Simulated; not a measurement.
Species: CBr, charge 0, doublet. CBr (SMILES [C]Br, doublet).
B3LYP-D3(BJ)/def2-TZVP minimum from the program:
```xyz
2

C      0.0000     0.0000    -1.5630
Br     0.0000     0.0000     0.2679
```
Charge 0, spin multiplicity 2.

Quantity: atomisation energy (electronic, to ground-state atoms), in kcal/mol. Radicals and triplets start from unrestricted determinants; spin-orbit coupling is neglected. Cores are frozen in correlated methods (noble-gas shells, and filled d and f shells in the p block). No relativity. CBS(X,Y): correlation extrapolated as X^-3, Hartree-Fock from the larger set (Q,5: extrapolated as (X+1)exp(-9√X)). A bracket is a step between two methods taken in the basis named. Spin-orbit terms, left out, reach several kcal/mol for Br and I, and more for heavier atoms. The determinant of CBr ([C]Br, doublet) is a saddle point of the SCF energy; a lower one exists, which strains HF and MP2.

CCSD(T)/CBS(cc-pVQZ,cc-pV5Z) + [CCSDT(Q) - CCSD(T)]/cc-pVQZ + [CCSDTQ - CCSDT(Q)]/cc-pVDZ gives 82.7 kcal/mol.

Question: What does PBE/def2-TZVPD give here, and how do the other levels compare?

Answer: PBE gives 95.2 kcal/mol, 12.5 kcal/mol above it. Differences of the others: r2SCAN/def2-TZVPD 4.5; B3LYP/def2-TZVPD 0.0; PBE0/def2-TZVPD 3.4; wB97M-V/def2-TZVPD -1.6; CCSD(T)/CBS(cc-pVQZ,cc-pV5Z) -0.7 kcal/mol.
